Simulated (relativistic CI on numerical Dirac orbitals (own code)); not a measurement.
One change at a time: Lv V

Base calculation: Dirac-Coulomb-Breit CI, KLI orbitals optimised for each configuration, model QED (radiative potential, 1s self-energy scaled to tabulated hydrogen-like ionisation energies up to Z = 110 and extrapolated), valence Slater integrals scaled by 0.85, P86 correlation energy added to each configuration.

Configuration list (outside the closed core [Rn] 5f14): 6d10 7s2, 6d10 7s 7p, 6d10 7s 7d, 6d9 7s2 7p, 6d9 7s2 6f, 6d10 7s 7f, 6d10 7s 8s, 6d10 7s 6f, 6d10 7s 8p, 6d10 7p2, 6d9 7p3, 6d9 6f 7p2, 6d10 7d2, 6d9 7p 7d2, 6d9 6f 7d2. Double excitations out of closed p, d and f shells are left out; levels of such configurations are missing from the list, as are those of other unlisted configurations, and high levels can miss mixing partners.

The lowest level and the first level of each name with at least 55 % of one term (blank where a level has no safe partner in the second run):

```tsv
Level	Base (cm⁻¹)	Shift (cm⁻¹)
6d10 7s2 1S_0	0	0
6d10 7s 7p 3P°_0	82863	+1646
6d10 7s 7p 3P°_1	91170	+981
6d10 7s 7p 3P°_2	171202	+657
6d9 7s2 7p 3F°_2	178207	+1106
6d10 7p2 3P_0	212253	-1042
6d9 7s2 7p 3F°_4	222425	-92
6d9 7s2 7p 1P°_1	228941	-902
6d9 7s2 7p 3D°_3	229441	-988
6d9 7s2 7p 3P°_0	262337	+43
6d10 7s 8s 3S_1	270464	-166
6d10 7s 8s 1S_0	276518	-903
6d10 7s 7d 1D_2	278433	+526
6d10 7s 7d 3D_1	281499	-322
6d10 7s 7d 3D_2	283568	-326
6d10 7p2 3P_1	286943	-316
6d10 7s 7d 3D_3	288384	-463
6d10 7s 6f 3F°_4	293690	-80
6d10 7s 6f 3F°_2	294013	-102
6d10 7s 6f 3F°_3	294087	-145
6d10 7s 6f 1F°_3	301188	-971
6d10 7s 8p 3P°_0	304003	-440
```

At this charge configurations can still be misplaced by up to about 7 % of their energy. Levels and lines within the n = 5 or 6 shells can be off by up to 10 % or somewhat more, and those that change n by about 2 %, since core polarisation is missing.

Question: One thing was changed in a second run, which moved the levels as shown. Which?
A. configuration mixing switched off
B. Slater integrals left unscaled
C. valence Slater integrals scaled by 0.75
D. Breit term removed
E. non-relativistic limit
F. QED terms removed

Answer: C. Valence Slater integrals scaled by 0.75. Scaling acts on the splittings between terms and on the mixing, and leaves the fine structure of pure LS terms nearly alone; in jj coupling it moves the levels of one term differently.

LS names give the leading component of a level, which can be under half, so a name can repeat, a term be missing and a line seem to break the LS rules.

Time and hardware: two timed runs behind this took 4.5 s of wall time each, on one thread of Arm Neoverse N1. The hosts were shared, so the times are rough.
